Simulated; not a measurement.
Results of a calculation; reference values are marked as such.
Task: These are the eigenvalues of the occupied orbitals of an atom or ion with whole-number occupations (hartree). Level of theory: Dirac Kohn-Sham, BLYP, spin-unpolarised, spherical densities, finite nucleus; Fermi nuclear charge, rms radius of each element as measured or else 0.836 A^(1/3) + 0.57 fm (a radial shooting solver on a logarithmic mesh with Libxc functionals).

| orbital | eigenvalue |
|---|---|
| 1s1/2 | -4965.972 |
| 2s1/2 | -950.8693 |
| 2p1/2 | -920.2905 |
| 2p3/2 | -726.7304 |
| 3s1/2 | -245.1376 |
| 3p1/2 | -230.8681 |
| 3p3/2 | -185.5356 |
| 3d3/2 | -162.9283 |
| 3d5/2 | -154.0832 |
| 4s1/2 | -65.02273 |
| 4p1/2 | -58.40399 |
| 4p3/2 | -46.21252 |
| 4d3/2 | -35.70349 |
| 4d5/2 | -33.51534 |
| 4f5/2 | -19.66809 |
| 4f7/2 | -19.06845 |
| 5s1/2 | -15.17641 |
| 5p1/2 | -12.47284 |
| 5p3/2 | -9.37256 |
| 5d3/2 | -5.40429 |
| 5d5/2 | -4.94398 |
| 6s1/2 | -2.56556 |
| 6p1/2 | -1.77127 |
| 6p3/2 | -1.29519 |
| 5f5/2 | -0.68799 |
| 5f7/2 | -0.62854 |

Which element is it, and in what charge state? The configuration may be excited. Open shells, if any, fill j = l - 1/2 first.

Result: Z = 98, californium, charge +2: Cf2+ in [Rn] 5f10. The list shows which subshells hold electrons but not how many an open one holds; the 1s level, -4966 hartree, gives Z - s = 99.7 by -(Z - s)^2/2, which with screening and relativity narrows Z to a few neighbours, and the depths of the outer levels then fix element, charge and occupations together.

Run time: the calculation behind this took 0.25 s on one thread (processor not recorded).
